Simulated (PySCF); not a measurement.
# Correlation energy of Rn⁵⁹⁺ (radon, charge +59)

[Ar] 3d9, 2D determinant. All numbers are calculated (PySCF 2.14, the spin-free X2C one-electron Hamiltonian (Gaussian nucleus), in an uncontracted even-tempered set (17 s from 16 bohr⁻², ratio 2.5; 13 p from 20 bohr⁻², ratio 2.5; 7 d from 20 bohr⁻², ratio 2.5; 4 f from 84 bohr⁻², ratio 2.7; 3 g from 130 bohr⁻², ratio 2.7)). Frozen: [Ne]; 17 electrons correlated; the 27 highest virtual orbitals of each spin left out.

```csv
level,correlation energy (mhartree)
CCSD,-723.51
(T),-0.34
CCSD(T),-723.85
```

Diagnostics: T1 = 8.6e-05, D1 = 0.0002, largest double amplitude 0.004.

Is a single reference adequate?

Yes, within this model without spin-orbit coupling: T1 lies below 0.03 and no double amplitude reaches 0.07.

At this charge the one-electron X2C treatment keeps the bare 1/r₁₂, with no two-electron picture change or Breit term. The effect here is smaller than on the frozen 1s shell; and a scalar Hamiltonian misses the large spin-orbit splitting of the p shells, which matters for ns² → np² pairs.

Time and hardware: the PySCF run behind this needed 4.4 min (wall time) on one thread of Arm Neoverse V2. The host was shared with other jobs. Work shared with other runs, such as the integrals, isn't counted.
